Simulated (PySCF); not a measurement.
C2HCl2, charge +1, singlet, geometry from GFN2-xTB (a state made from the parent by changing its charge); HF/cc-pVDZ (PySCF).

Input for PySCF:
```python
from pyscf import gto, scf

mol = gto.M(
    atom='''
Cl    2.128049   -0.174918    0.031815
C     0.623878    0.201282    0.021749
C    -0.594925    0.603038    0.018361
Cl   -2.095495   -0.208691   -0.050065
H    -0.727139    1.695439    0.069579
''',
    basis='cc-pvdz',
    charge=1,
    spin=0,
    verbose=4,
)

mf = scf.RHF(mol)
mf.kernel()
mf.analyze()
```

It wrote (shortened):

```
PySCF version 2.14.0

[INPUT] verbose = 4
[INPUT] num. atoms = 5
[INPUT] num. electrons = 46
[INPUT] charge = 1
[INPUT] spin (= nelec alpha-beta = 2S) = 0
[INPUT] symmetry False subgroup None
[INPUT] Mole.unit = angstrom
[INPUT] Symbol           X                Y                Z      unit          X                Y                Z       unit  Magmom
[INPUT]  1 Cl     2.128049000000  -0.174918000000   0.031815000000 AA    4.021429789655  -0.330547114257   0.060121636653 Bohr   0.0
[INPUT]  2 C      0.623878000000   0.201282000000   0.021749000000 AA    1.178958555141   0.380367853805   0.041099653483 Bohr   0.0
[INPUT]  3 C     -0.594925000000   0.603038000000   0.018361000000 AA   -1.124245314657   1.139576662705   0.034697261373 Bohr   0.0
[INPUT]  4 Cl    -2.095495000000  -0.208691000000  -0.050065000000 AA   -3.959911645395  -0.394368834662  -0.094609138426 Bohr   0.0
[INPUT]  5 H     -0.727139000000   1.695439000000   0.069579000000 AA   -1.374093564490   3.203915370906   0.131485254021 Bohr   0.0

nuclear repulsion = 167.074967646003
number of shells = 23
number of NR pGTOs = 141
number of NR cGTOs = 69
basis = cc-pvdz
ecp = {}

******** <class 'pyscf.scf.hf.RHF'> ********
method = RHF
initial guess = minao
damping factor = 0
level_shift factor = 0
DIIS = <class 'pyscf.scf.diis.CDIIS'>
diis_start_cycle = 1
diis_space = 8
diis_damp = 0
SCF conv_tol = 1e-09
SCF conv_tol_grad = None
SCF max_cycles = 50
direct_scf = True
direct_scf_tol = 1e-13
Set gradient conv threshold to 3.16228e-05
Initial guess from minao.
init E= -996.224055357659
  HOMO = -0.224480866702077  LUMO = -0.0787660447251808  gap/eV = 3.96510
cycle= 1 E= -994.74492144237  delta_E= 1.48  |g|= 0.701  |ddm|= 2.33
  HOMO = -0.651030956764343  LUMO = -0.386075267036663  gap/eV = 7.20981
cycle= 2 E= -994.851985009227  delta_E= -0.107  |g|= 0.458  |ddm|= 1.23
  HOMO = -0.620529250317322  LUMO = -0.245113144698882  gap/eV = 10.21559
cycle= 3 E= -994.91012917228  delta_E= -0.0581  |g|= 0.0724  |ddm|= 0.441
  HOMO = -0.615868740730715  LUMO = -0.229865429538971  gap/eV = 10.50369
cycle= 4 E= -994.912655840646  delta_E= -0.00253  |g|= 0.0262  |ddm|= 0.124
  HOMO = -0.618903797441594  LUMO = -0.227552843104406  gap/eV = 10.64920
cycle= 5 E= -994.913177422099  delta_E= -0.000522  |g|= 0.00898  |ddm|= 0.0546
  HOMO = -0.619874025478336  LUMO = -0.227219380736426  gap/eV = 10.68468
cycle= 6 E= -994.913260962507  delta_E= -8.35e-05  |g|= 0.00495  |ddm|= 0.0255
  HOMO = -0.620017976381826  LUMO = -0.226443754444054  gap/eV = 10.70970
cycle= 7 E= -994.913274541538  delta_E= -1.36e-05  |g|= 0.00102  |ddm|= 0.00974
  HOMO = -0.619905089599737  LUMO = -0.226228457955989  gap/eV = 10.71249
cycle= 8 E= -994.913275510389  delta_E= -9.69e-07  |g|= 0.000375  |ddm|= 0.00244
  HOMO = -0.619929531952517  LUMO = -0.226184017722564  gap/eV = 10.71436
cycle= 9 E= -994.913275614767  delta_E= -1.04e-07  |g|= 0.000115  |ddm|= 0.000775
  HOMO = -0.61991681078826  LUMO = -0.226183364143299  gap/eV = 10.71403
cycle= 10 E= -994.9132756293  delta_E= -1.45e-08  |g|= 3.1e-05  |ddm|= 0.000343
  HOMO = -0.619918196381751  LUMO = -0.226184939408312  gap/eV = 10.71403
cycle= 11 E= -994.913275630427  delta_E= -1.13e-09  |g|= 8.19e-06  |ddm|= 0.0001
  HOMO = -0.619917951985977  LUMO = -0.226184440728006  gap/eV = 10.71403
cycle= 12 E= -994.913275630499  delta_E= -7.19e-11  |g|= 3.42e-06  |ddm|= 2.49e-05
  HOMO = -0.619918221179216  LUMO = -0.226185053095115  gap/eV = 10.71403
Extra cycle  E= -994.91327563051  delta_E= -1.18e-11  |g|= 1.88e-06  |ddm|= 8.64e-06
converged SCF energy = -994.91327563051
**** SCF Summaries ****
Total Energy =                        -994.913275630510498
Nuclear Repulsion Energy =             167.074967646003358
One-electron Energy =                -1692.524367853154445
Two-electron Energy =                  530.536124576640418
Two-electron Coulomb Energy =          596.040288565620699
DFT Exchange-Correlation Energy =      -65.504163988980281
HOMO-LUMO gap [eV] =                    10.714025225614026
**** MO energy ****
MO #1   energy= -105.174726535276  occ= 2
MO #2   energy= -105.075727773998  occ= 2
MO #3   energy= -11.6542543516134  occ= 2
MO #4   energy= -11.5853565657397  occ= 2
MO #5   energy= -10.9002030923801  occ= 2
MO #6   energy= -10.80078340361    occ= 2
MO #7   energy= -8.36794675116532  occ= 2
MO #8   energy= -8.36419245507658  occ= 2
MO #9   energy= -8.36269726046253  occ= 2
MO #10  energy= -8.26857407028677  occ= 2
MO #11  energy= -8.26401957268232  occ= 2
MO #12  energy= -8.26384846740699  occ= 2
MO #13  energy= -1.51154233511045  occ= 2
MO #14  energy= -1.40449291905733  occ= 2
MO #15  energy= -1.26939227984501  occ= 2
MO #16  energy= -1.00790964079959  occ= 2
MO #17  energy= -0.938169841864074 occ= 2
MO #18  energy= -0.854390228549122 occ= 2
MO #19  energy= -0.847185484249983 occ= 2
MO #20  energy= -0.783084029092794 occ= 2
MO #21  energy= -0.732284116227702 occ= 2
MO #22  energy= -0.675359933701775 occ= 2
MO #23  energy= -0.619918221179216 occ= 2
MO #24  energy= -0.226185053095115 occ= 0
MO #25  energy= -0.0995026044994196 occ= 0
MO #26  energy= -0.0347154600622495 occ= 0
MO #27  energy= 0.0186540346035198 occ= 0
MO #28  energy= 0.0588053696633368 occ= 0
MO #29  energy= 0.207083917452875  occ= 0
MO #30  energy= 0.295224017285813  occ= 0
MO #31  energy= 0.361172589948976  occ= 0
 ** Mulliken pop on meta-lowdin orthogonal AOs  **
 ** Mulliken pop  **
 ** Mulliken atomic charges  **
charge of    0Cl =      0.42830
charge of    1C =      0.23620
charge of    2C =     -0.03539
charge of    3Cl =      0.14211
charge of    4H =      0.22879

WARN: System has nonzero charge 1; the dipole moment is origin-dependent.
Location of origin: [0. 0. 0.]

Dipole moment(X, Y, Z, Debye):  2.56289,  1.47272,  0.12111
```
